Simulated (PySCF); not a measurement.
## Static response to an electric field

Species: C₄H₁₁ClSi₂.
Geometry (PBE0-D3(BJ)/def2-SVP, Å), atoms numbered from 1 in this order:
```xyz
18
C4H11ClSi2 angstrom
C      2.838   -0.135   -0.051
Si     1.135    0.492   -0.527
C      0.048   -0.816   -1.398
Si    -1.194   -0.617    0.021
C     -2.806    0.194   -0.560
Cl    -2.412    1.698   -1.459
C     -0.081    0.611    0.942
H      2.761   -1.074    0.519
H      3.368    0.601    0.574
H      3.450   -0.328   -0.946
H      1.245    1.768   -1.300
H      0.514   -1.810   -1.476
H     -0.340   -0.528   -2.387
H     -1.547   -1.870    0.765
H     -3.457    0.470    0.282
H     -3.378   -0.458   -1.236
H      0.325    0.255    1.901
H     -0.535    1.602    1.095
```

Level: wB97X-D/def2-SVPD (PySCF), static field, nuclei fixed, core orbitals frozen in the response. The polarisability tensor in these axes (au):

```
x   126.22   0.77   1.18
y     0.77 104.80  -5.31
z     1.18  -5.31  99.34
```

**Question.** Diagonalise the tensor; give its mean and Δα, where Δα² is half the sum of the squared differences of the eigenvalues.

**Answer.** Principal values 96.03, 108.04 and 126.29 au; mean 110.12 au = 16.32 Å³ = 18.16 × 10⁻⁴⁰ C²·m²/J; Δα = 26.39 au (24 % of the mean).

**Question.** What is the dipole moment, and where does it point?

**Answer.** (0.27, -1.53, 0.95) D, 1.82 D in size, pointing from the negative to the positive side. Measured along this direction, the outermost atoms are Cl6 at the negative end and H14 at the positive end.

**Question.** Rayleigh depolarisation ratio (linearly polarised light, static tensor)?

**Answer.** ρ = 3Δα²/(45ᾱ² + 4Δα²) = 2089.4/(545670 + 2785.8) = 0.00381.

**Question.** What molar refraction does this α imply?

**Answer.** Lorentz–Lorenz: R = (4π/3)N_A α = 2.5225 cm³/(mol·Å³) × 16.32 Å³ = 41.2 cm³/mol, in the limit of long wavelengths.

**Question.** Form Σ f/ω² (atomic units) for the 10 lowest TDDFT singlets, given as eV and f, and set it beside the mean polarisability, which is this sum over all singlets: 6.71, 0.0071; 6.83, 0.0138; 6.91, 0.0000; 7.22, 0.0019; 7.41, 0.0039; 7.47, 0.0237; 7.70, 0.0434; 7.86, 0.0034; 7.95, 0.0286; 8.06, 0.0012.

**Answer.** They add up to 1.66 au, 1.5 % of the 110.12 au; the largest single term is 0.54 au, from the state at 7.70 eV. Terms in order: 0.12, 0.22, 0.00, 0.03, 0.05, 0.31, 0.54, 0.04, 0.33, 0.01 au. Higher excitations give the rest. The strengths listed sum to 0.127.

**Question.** Give the principal axes and the span of the nuclei along them.

**Answer.** Largest value along (1.00, 0.03, 0.04), where the nuclei span 6.84 Å; middle along (0.00, 0.85, -0.52), 4.21 Å; least along (-0.05, 0.52, 0.85), 4.09 Å. 

Geometry: PBE0-D3(BJ)/def2-SVP, one conformer, isolated molecule.

These values come from a run that also computed excited states and ΔSCF ions. The run took 4.5 min wall (with the writing of density and orbital grids) on an Arm Neoverse V2 with one thread, no GPU (shared host), and the process peaked at 1.3 GiB of memory.
